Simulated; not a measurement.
Neutral protactinium, configuration [Hg] 5f2 6p5.5 6d1 7s2 7p0.5 (fractional occupations, a model configuration). All-electron calculation, Dirac Kohn-Sham, PBEsol, spin-unpolarised, spherical densities, finite nucleus; open shells are shared between the two j in proportion to 2j + 1; Fermi nuclear charge, rms radius 5.6995 fm. Program: a radial shooting solver on a logarithmic mesh with Libxc functionals.

Radial electron density D(r) = 4 pi r^2 rho(r):

```
   r/bohr * D(r) (the largest magnitude, 172, reaches the edge; | marks zero)
 0.001266 |        *
 0.001771 |             *
 0.002458 |                    *
  0.00344 |                           *
 0.004776 |                                   *
 0.006683 |                                          *
 0.009277 |                                            *
  0.01298 |                                         *
  0.01817 |                                      *
  0.02522 |                                           *
  0.03529 |                                                     *
  0.04899 |                                                      *
  0.06855 |                                             *
  0.09592 |                                                 *
   0.1332 |                                                    *
   0.1863 |                                   *
   0.2587 |                                    *
    0.362 |                                *
   0.5065 |               *
   0.7031 |           *
   0.9839 |      *
    1.366 |   *
    1.911 | *
    2.653 |*
    3.713 *
    5.195 *
    7.212 *
    10.09 *
    14.01 *
```

D(r) has 4 maxima, at r = 0.00898, 0.0428, 0.119, 0.296 bohr, and minima at 0.0183, 0.0755, 0.212 bohr, inside which lie 2.06, 10.91, 30.10 electrons.

Cost: the calculation behind this took 0.22 s on one thread of Intel Xeon Platinum 8375C. The host was shared with other jobs, which can slow a run.
